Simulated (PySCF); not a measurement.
# From PBE to CCSD(T): MAt along the fifth-period p block

PBE and CCSD(T) in PySCF with def2-SVP on every atom (core potentials on In, Sn, Sb, Te, At), for the lowest determinant that a PBE0 search found; no spin–orbit coupling.

```tsv
molecule	state (unpaired electrons)	PBE Re (Å)	PBE ωe (cm⁻¹)	PBE De (eV)	CCSD(T) Re (Å)	CCSD(T) ωe (cm⁻¹)	CCSD(T) De (eV)
InAt	singlet (closed shell)	2.895	149	3.53	2.887	155	3.15
SnAt	doublet (π ↑)	2.843	165	2.99	2.852	167	2.41
SbAt	triplet (π ↑↑)	2.815	175	2.35	?	?	?
TeAt	doublet (π ↑)	2.787	181	2.22	2.821	174	1.46
```

Problem. Estimate the CCSD(T) values of SbAt by adding the mean shift from PBE to CCSD(T) of the other rows, and compare with the calculation.

Solution. The mean shifts are +1.2 pm, +0 cm⁻¹ and -0.57 eV, which give 2.827 Å, 175 cm⁻¹ and 1.78 eV. CCSD(T)/def2-SVP gives Re = 2.848 Å, ωe = 169 cm⁻¹, De = 1.59 eV.

Problem. What are the mean differences of PBE from CCSD(T) over the whole series?

Solution. Re -1.7 pm, ωe +1 cm⁻¹, De +0.62 eV.

In a basis of this size CCSD(T) is itself not converged; it tends to give bonds that are too long and too weak.

Correlated steps freeze 8 core orbitals. Correlated levels converge slowly with the basis: in double zeta they bind strong bonds too weakly, by up to about 1 eV, and carry superposition errors of some tenths. Spin–orbit coupling is left out, which matters for elements this heavy, above all for dissociation energies. Where the molecule has an RHF reference, its open-shell atoms are computed with UHF. States were picked by a PBE0 search and need not be the measured ground states.
